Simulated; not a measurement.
The numbers below are computed, except where a source is named.
The francium anion Fr- inside a hard spherical wall (all orbitals vanish at R), configuration held at [Rn] 7s2 and not refilled when levels cross. Code: a radial shooting solver on a logarithmic mesh with Libxc functionals. Model: scalar-relativistic Kohn-Sham, PBE, spin-polarised, spherical densities, point nucleus. Eigenvalues in eV for spin up, with the zero of energy where the potential of the charges vanishes at infinity; a dash marks a level that is unbound or too diffuse for the functional's potential to be trusted. A positive occupied level is held by the wall or, in an anion where self-interaction has pushed it up, behind a barrier. The pressure on the wall is -dE/dV.

R (bohr)  E (hartree)  kinetic (hartree)    e(5d)    e(6s)   e(6p)   e(7s)  e(7p, empty)  e(6d, empty)  pressure (GPa)
15        -24258.6192          27953.928  -53.595  -24.432  -8.198   0.995         2.085         2.711          0.0185
10        -24258.5856          27954.054  -52.238  -23.083  -6.885   2.130         4.017         4.412           0.418
8         -24258.5205          27954.272  -50.969  -21.837  -5.704   3.635         6.543         6.052            2.03
7         -24258.4417          27954.540  -49.945  -20.861  -4.802   5.162         9.061         7.425            5.24
6         -24258.2736          27955.148  -48.260  -19.326  -3.403   8.018        13.591         9.645            16.3
5         -24257.8473          27956.776  -44.914  -16.477  -0.739  14.243        22.789        13.870            64.6
4         -24256.5029          27961.845  -37.383  -10.406   5.584  30.469        44.512        23.714             350
3         -24251.0176          27980.777  -19.872    5.318  24.791  81.572        106.66        52.902            2860
2.5       -24242.0285          28010.374   -2.082   26.034  51.531  148.66        184.20        91.312           10500
1.5       -24124.2586          28362.649   130.05   266.71  340.18  730.32        817.45        434.53          365000

Run times: 10 timed runs behind this needed 0.25 to 0.27 s of wall time each (median 0.26 s), on one thread (processor not recorded).
